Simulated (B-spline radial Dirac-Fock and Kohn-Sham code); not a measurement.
## What relativity does to the binding energies of Ac⁸³⁺

System: Ac⁸³⁺ in the configuration 1s2 2s2 2p2.

Both columns are ΔSCF binding energies of the configuration average from an atomic code on a B-spline grid: non-relativistic Hartree-Fock with a point nucleus, and Dirac-Fock with a finite nucleus and the Coulomb interaction alone, averaged over the two j levels with weights 2j+1.

| shell | Hartree-Fock (eV) | Dirac-Fock (eV) | shift (eV) | shift (%) |
| --- | --- | --- | --- | --- |
| 1s | 104205.9 | 118014.2 | +13808.38 | +13.25 |
| 2s | 24931.8 | 29122.8 | +4190.98 | +16.81 |
| 2p | 24708.7 | 26425.3 | +1716.59 | +6.95 |

Relativity binds 1s, 2s, 2p more strongly, among those listed most of all 2s in relative terms.

Values without a named source are computed, but for edge energies of neutral atoms, which are taken from tables.
